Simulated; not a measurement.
Reactions of `C[SiH]([AlH2])O[SiH3]`.

Calculated with an electronic-structure code (gas phase, PBE0-D4/def2-TZVP geometries, no zero-point term in ΔE). CCSD(T)/CBS is the MP2 limit (def2-TZVPP, def2-QZVPP) plus CCSD(T) − MP2 in def2-TZVPP, frozen cores. This one scheme is used for every species. DFT in def2-TZVPP. For Br, Ge outer-core shells are correlated without core-valence functions, which leaves a few kJ/mol of doubt a bond. Scalar relativity is left out up to krypton. Each species was taken in one conformer, which may not be the lowest. Close contacts that the SMILES don't draw, and that count in the energies: Al···F 2.08 Å in `C=C(F)[SiH2][O][AlH2]`; Al···F 1.96 Å in `F[CH](F)[AlH2]`.

```json
{"reaction": "`C[SiH]([AlH2])O[SiH3]` + `C=C(F)[SiH2]O` → `C=C(F)[SiH2][O][AlH2]` + `C[SiH2]O[SiH3]`", "PBE-D4 (eV)": "-1.78", "CCSD(T)/CBS(def2) (eV)": "-2.11"}
{"reaction": "`C[SiH]([AlH2])O[SiH3]` + `[NH2][AlH2]` → `[AlH2][NH][AlH2]` + `C[SiH2]O[SiH3]`", "PBE-D4 (eV)": "-0.99", "CCSD(T)/CBS(def2) (eV)": "-1.20"}
{"reaction": "`C[SiH]([AlH2])O[SiH3]` + `F[SiH](S)[GeH3]` → `F[SiH]([AlH2])[GeH3]` + `C[SiH](S)O[SiH3]`", "PBE-D4 (eV)": "-0.18", "CCSD(T)/CBS(def2) (eV)": "-0.18"}
{"reaction": "`C[SiH]([AlH2])O[SiH3]` + `CC1=C[SiH2]1` → `CC1=C[SiH]1[AlH2]` + `C[SiH2]O[SiH3]`", "PBE-D4 (eV)": "-0.28", "CCSD(T)/CBS(def2) (eV)": "-0.28"}
{"reaction": "`C[SiH]([AlH2])O[SiH3]` + `N=C=O` → `O=C=[N][AlH2]` + `C[SiH2]O[SiH3]`", "PBE-D4 (eV)": "-1.46", "CCSD(T)/CBS(def2) (eV)": "-1.73"}
{"reaction": "`C[SiH]([AlH2])O[SiH3]` + `CCNC` → `CNC(C)C` + `[AlH2][SiH2]O[SiH3]`", "PBE-D4 (eV)": "0.43", "CCSD(T)/CBS(def2) (eV)": "0.38"}
{"reaction": "`C[SiH]([AlH2])O[SiH3]` + `OC(F)F` → `C[SiH](O)O[SiH3]` + `F[CH](F)[AlH2]`", "PBE-D4 (eV)": "-0.97", "CCSD(T)/CBS(def2) (eV)": "-1.21"}
{"reaction": "`C[SiH]([AlH2])O[SiH3]` + `CBr` → `C[SiH](C)O[SiH3]` + `[AlH2][Br]`", "PBE-D4 (eV)": "-2.37", "CCSD(T)/CBS(def2) (eV)": "-2.61"}
{"reaction": "`C[SiH]([AlH2])O[SiH3]` + `C=C(O)S` → `C[SiH](S)O[SiH3]` + `C=[C](O)[AlH2]`", "PBE-D4 (eV)": "-1.19", "CCSD(T)/CBS(def2) (eV)": "-1.36"}
{"reaction": "`C[SiH]([AlH2])O[SiH3]` + `C=C[SiH2]S` → `C=C[SiH2][S][AlH2]` + `C[SiH2]O[SiH3]`", "PBE-D4 (eV)": "-1.35", "CCSD(T)/CBS(def2) (eV)": "-1.51"}
```

Largest T1 diagnostic: 0.018, for `N=C=O`.

Wall-clock times of runs on species here (4 to 16 atoms): PBE-D4/def2-TZVPP single point (26 runs), 1.2 to 6.5 s each on 2 to 4 threads, plus one NVIDIA H100 GPU for 2 of the runs; MP2/def2-QZVPP single point (22 runs), 5.5 to 45 s each on 2 to 4 threads, plus one NVIDIA H100 GPU for 2 of the runs; CCSD(T)/def2-QZVPP single point (4 runs), 6.5 to 77 s each on 2 threads, plus one NVIDIA H100 GPU for 2 of the runs; PBE0-D4/def2-TZVP vibrational analysis (17 runs), 16 s to 6.1 min each on 2 to 4 threads. They ran on various AMD EPYC, Arm Neoverse and Intel Xeon processors (where recorded). Some hosts and some GPUs were shared with other jobs. The program was a development build.
